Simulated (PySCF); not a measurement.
A PySCF script (with the pyscf-properties extension) for the NMR shieldings of bromochloromethane (SMILES BrCCl), on a GFN2-xTB geometry:

```python
import basis_set_exchange as bse
import numpy as np
from pyscf import gto, dft
from pyscf.prop import nmr

atoms = """
Cl   -1.355298    1.050169   -0.024204
C    -0.059469   -0.161006    0.002213
Br    1.705740    0.641615   -0.037523
H    -0.133641   -0.736623    0.922297
H    -0.148710   -0.791302   -0.879968
"""
names = dict.fromkeys(["Cl", "C", "Br", "H"], "pcSseg-1")
basis = {el: gto.basis.parse(bse.get_basis(n, elements=[el], fmt="nwchem")) for el, n in names.items()}
mol = gto.M(atom=atoms, basis=basis, charge=0, verbose=0)
mf = dft.RKS(mol, xc="PBE0")
mf.grids.level = 2
mf.grids.alignment = dft.numint.BLKSIZE   # the property module wants whole blocks of grid points
mf.conv_tol = 1e-9
mf.kernel()

calc = nmr.RKS(mf)   # GIAO
C = mf.mo_coeff
Co = C[:, mf.mo_occ > 0]
resp = mf.gen_response(singlet=True, hermi=2)
def vind(x):   # induced exchange potential for any number of trial vectors
    d = np.einsum("pi,xij,qj->xpq", C, 2 * x.reshape(-1, C.shape[1], Co.shape[1]), Co, optimize=True)
    return np.einsum("xpq,pi,qj->xij", resp(d - d.transpose(0, 2, 1)), C, Co, optimize=True).ravel()
mo1, _ = nmr.rhf.solve_mo1(calc, with_cphf=vind)
sigma = calc.kernel(mo1)
for i, s in enumerate(sigma):   # ppm
    w = np.linalg.eigvalsh((s + s.T) / 2)
    print("%2d %-2s iso %8.1f  s11 %8.1f  s22 %8.1f  s33 %8.1f" % (i, mol.atom_pure_symbol(i), w.mean(), *w))
```

Q: What does it print?

A: 
```
 0 Cl iso    747.7  s11    481.2  s22    720.4  s33   1041.5
 1 C  iso    120.7  s11     66.6  s22    142.2  s33    153.2
 2 Br iso   2048.4  s11   1290.0  s22   1897.9  s33   2957.4
 3 H  iso     26.1  s11     18.0  s22     27.2  s33     32.9
 4 H  iso     26.1  s11     18.0  s22     27.2  s33     32.9
```

These numbers come from an equivalent density-fitted implementation of the same equations, which agrees with the script to about 0.01 ppm for H and up to a few tenths of a ppm for heavy atoms, so last digits may differ.

Relativistic effects, spin–orbit coupling among them, are left out; they matter for Br and for the light atoms bonded to it.

Size and cost of the density-fitted run: 92 basis functions, 11 s wall time on 1 thread of an Intel Xeon Platinum 8259CL, shared host; peak memory 0.49 GiB.
